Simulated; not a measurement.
One change: `C[CH2][Al]([OH])[Cl]` becomes `O[CH2][Al]([OH])[Cl]`.

PBE0-D4/def2-TZVP geometries, multiplicity 1. Each molecule was computed in one conformer, which needn't be the lowest.

```tsv
property	`C[CH2][Al]([OH])[Cl]`
LUMO energy (PBE/def2-TZVPP) / eV	-1.07
HOMO–LUMO gap (B3LYP/def2-TZVPP) / eV	7.37
LUMO energy (ωB97M-V/def2-TZVPP) / eV	1.28
LUMO energy (PBE0/def2-TZVPP) / eV	-0.26
LUMO energy (B3LYP/def2-TZVPP) / eV	-0.56
size of the dipole moment (ωB97M-V/def2-TZVPP) / D	0.74
```

Question: Give the same properties after the change, and the shifts. (An estimate is asked.)

Answer: the program gave:
| property | `O[CH2][Al]([OH])[Cl]` | shift |
| --- | --- | --- |
| LUMO energy (PBE/def2-TZVPP) / eV | -1.29 | -0.22 |
| HOMO–LUMO gap (B3LYP/def2-TZVPP) / eV | 6.45 | -0.92 |
| LUMO energy (ωB97M-V/def2-TZVPP) / eV | 1.09 | -0.19 |
| LUMO energy (PBE0/def2-TZVPP) / eV | -0.47 | -0.21 |
| LUMO energy (B3LYP/def2-TZVPP) / eV | -0.78 | -0.22 |
| size of the dipole moment (ωB97M-V/def2-TZVPP) / D | 1.82 | 1.08 |

With PBE0 the HOMO rises by 0.67 eV and the LUMO falls by 0.21 eV, so the gap narrows by about 0.88 eV. PBE moves the HOMO by 0.90 eV and ωB97M-V by 0.56 eV. Dipoles are sizes alone; their direction can turn.

B3LYP here is the variant with VWN-RPA as its local correlation; programs differ in this.

Positive LUMOs are unbound, so they and the gaps depend on the basis.

Wall times of runs on species here (9 to 11 atoms): PBE0-D4/def2-TZVPP single point (2 runs), 2.5 to 3 s each; B97M-V/def2-TZVPP single point, 9 s; wB97M-V/def2-TZVPP single point (2 runs), 7 to 11 s each; PBE0-D4/def2-TZVP relaxation (2 runs), 50 to 62 s each; PBE0-D4/def2-TZVP vibrational analysis, 2.5 min. They ran on 4 threads of Arm Neoverse V2 or Intel Xeon Platinum 8488C. The hosts were shared, so the times are rough. The program was a development build.
